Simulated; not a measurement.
All-electron atom: At42+ in [Kr] 4d7 (the NIST ground configuration). All-electron calculation, scalar-relativistic Kohn-Sham, PBE, spin-unpolarised, spherical densities, point nucleus. Program: a radial shooting solver on a logarithmic mesh with Libxc functionals.

Radial electron density D(r) = 4 pi r^2 rho(r):

| r (bohr) | D(r) (e/bohr) |
|---|---|
| 0.0009887 | 14.63 |
| 0.001124 | 17.47 |
| 0.001277 | 20.79 |
| 0.001452 | 24.65 |
| 0.00165 | 29.11 |
| 0.001875 | 34.22 |
| 0.002131 | 40.00 |
| 0.002422 | 46.49 |
| 0.002753 | 53.65 |
| 0.003129 | 61.44 |
| 0.003556 | 69.75 |
| 0.004042 | 78.39 |
| 0.004593 | 87.13 |
| 0.005221 | 95.64 |
| 0.005934 | 103.5 |
| 0.006744 | 110.3 |
| 0.007665 | 115.6 |
| 0.008711 | 118.9 |
| 0.009901 | 120.1 |
| 0.01125 | 119.1 |
| 0.01279 | 116.3 |
| 0.01454 | 112.4 |
| 0.01652 | 108.6 |
| 0.01878 | 106.4 |
| 0.02134 | 107.2 |
| 0.02426 | 112.1 |
| 0.02757 | 121.3 |
| 0.03133 | 133.7 |
| 0.0359 | 147.8 |
| 0.0408 | 158.4 |
| 0.04637 | 163.1 |
| 0.0527 | 160.1 |
| 0.0599 | 150.4 |
| 0.06808 | 138.1 |
| 0.07737 | 128.7 |
| 0.08794 | 127.2 |
| 0.09995 | 134.0 |
| 0.1136 | 144.2 |
| 0.1291 | 149.0 |
| 0.1467 | 140.9 |
| 0.1668 | 119.1 |
| 0.1895 | 91.20 |
| 0.2154 | 68.77 |
| 0.2448 | 59.31 |
| 0.2783 | 60.88 |
| 0.3163 | 64.09 |
| 0.3595 | 60.01 |
| 0.4086 | 46.80 |
| 0.4643 | 29.58 |
| 0.5278 | 14.90 |
| 0.5998 | 5.882 |
| 0.6817 | 1.780 |
| 0.7748 | 0.4011 |
| 0.8806 | 0.06501 |
| 1.001 | 0.007291 |
| 1.138 | 0.0005414 |

D(r) has 4 maxima, at r = 0.00990, 0.0471, 0.128, 0.319 bohr, and minima at 0.0195, 0.0845, 0.253 bohr, inside which lie 1.87, 11.01, 29.14 electrons.

Timing: the calculation behind this took 0.12 s of wall time on one thread (processor not recorded).
